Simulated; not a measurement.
Es II, configuration [Rn] 5f11 6d1 (not the ground configuration). All-electron calculation, Dirac Kohn-Sham, LDA (Slater exchange, Perdew-Wang correlation), spin-unpolarised, spherical densities, finite nucleus; open shells fill j = l - 1/2 first; Fermi nuclear charge, rms radius 5.85 fm (estimated from 0.836 A^(1/3) + 0.57 fm). Program: a radial shooting solver on a logarithmic mesh with Libxc functionals.

Normalised radial functions P(r) = r R(r) (large component), r in bohr:

```
   r/bohr * 6s1/2, o 5f5/2 (the largest magnitude, 1.06, reaches the edge; | marks zero, & curves that meet)
 0.000594                             o *
0.0008181                             o *
 0.001118                             o *
 0.001539                             o  *
 0.002119                             o  *
 0.002919                             o   *
 0.003988                             o   *
 0.005491                             o   *
 0.007562                             o  *
  0.01041                             o *
  0.01423                             &
  0.01959                          *  o
  0.02698                        *    o
  0.03716                        *    o
  0.05076                           * |o
  0.06991                             |  o*
  0.09627                             |     o *
   0.1326                             |  *      o
   0.1811                      *      |            o
   0.2494                    *        |           o
   0.3435                             |   &
    0.473                  o          |              *
   0.6462       o                     |  *
     0.89   o      *                  |
    1.226  *     o                    |
    1.688           *    o            |
    2.306                      &      |
    3.175                          o *|
    4.373                            o*
    6.022                             &
    8.227                             &
    11.33                             &
```

6s1/2: eigenvalue -63.359 eV, 5 radial nodes at r = 0.0134, 0.0563, 0.145, 0.317, 0.677 bohr, <r> = 1.28 bohr, 90 % of the charge inside 1.83 bohr. 5f5/2: eigenvalue -11.064 eV, 1 radial node at r = 0.374 bohr, <r> = 1.14 bohr, 90 % of the charge inside 1.86 bohr.

The calculation behind this took 0.29 s of wall time on one thread of Arm Neoverse N1. The host was shared with other jobs, which can slow a run.
